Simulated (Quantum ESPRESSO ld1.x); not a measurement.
Species: Np II. Configuration: [Rn] 5f4 7s1 7d1 (not the ground configuration). Calculated with ld1.x of Quantum ESPRESSO 7.5: Dirac Kohn-Sham, PBE, spin-unpolarised, spherical densities, point nucleus; open shells are shared between the two j in proportion to 2j + 1.

Unscreened Slater integrals over Kohn-Sham orbitals (cm^-1). Large and small components are both included.

\begin{tabular}{lr}
integral & value \\ \hline
F0(7d5/2,7d5/2) & 26245 \\
F2(7d5/2,7d5/2) & 14556 \\
F4(7d5/2,7d5/2) & 10027 \\
F0(7d5/2,7d3/2) & 26518 \\
F2(7d5/2,7d3/2) & 14702 \\
G2(7d5/2,7d3/2) & 14675 \\
G4(7d5/2,7d3/2) & 10102 \\
F0(7d5/2,7s1/2) & 32058 \\
G2(7d5/2,7s1/2) & 2414.8 \\
F0(7d5/2,5f7/2) & 34829 \\
F2(7d5/2,5f7/2) & 4339.6 \\
F4(7d5/2,5f7/2) & 1887.2 \\
G1(7d5/2,5f7/2) & 1621.7 \\
G3(7d5/2,5f7/2) & 1397.0 \\
G5(7d5/2,5f7/2) & 1102.1 \\
F0(7d5/2,5f5/2) & 34876 \\
F2(7d5/2,5f5/2) & 4226.3 \\
F4(7d5/2,5f5/2) & 1831.2 \\
G1(7d5/2,5f5/2) & 1557.4 \\
G3(7d5/2,5f5/2) & 1345.8 \\
G5(7d5/2,5f5/2) & 1063.3 \\
F0(7d3/2,7d3/2) & 26806 \\
F2(7d3/2,7d3/2) & 14880 \\
F0(7d3/2,7s1/2) & 32640 \\
G2(7d3/2,7s1/2) & 2845.1 \\
F0(7d3/2,5f7/2) & 35430 \\
F2(7d3/2,5f7/2) & 4441.2 \\
G3(7d3/2,5f7/2) & 1424.4 \\
G5(7d3/2,5f7/2) & 1123.1 \\
F0(7d3/2,5f5/2) & 35477 \\
F2(7d3/2,5f5/2) & 4325.2 \\
G1(7d3/2,5f5/2) & 1599.0 \\
G3(7d3/2,5f5/2) & 1376.4 \\
F0(7s1/2,7s1/2) & 56451 \\
F0(7s1/2,5f7/2) & 70404 \\
G3(7s1/2,5f7/2) & 5466.6 \\
F0(7s1/2,5f5/2) & 70616 \\
G3(7s1/2,5f5/2) & 5165.9 \\
F0(5f7/2,5f7/2) & 144210 \\
F2(5f7/2,5f7/2) & 70630 \\
F4(5f7/2,5f7/2) & 45647 \\
F6(5f7/2,5f7/2) & 33329 \\
F0(5f7/2,5f5/2) & 146120 \\
F2(5f7/2,5f5/2) & 71629 \\
F4(5f7/2,5f5/2) & 46321 \\
G2(5f7/2,5f5/2) & 71551 \\
G4(5f7/2,5f5/2) & 46281 \\
G6(5f7/2,5f5/2) & 33804 \\
F0(5f5/2,5f5/2) & 148100 \\
F2(5f5/2,5f5/2) & 72714 \\
F4(5f5/2,5f5/2) & 47065 \\
\end{tabular}

Time and hardware: the run behind this needed 0.97 s of wall time on one thread (processor not recorded).
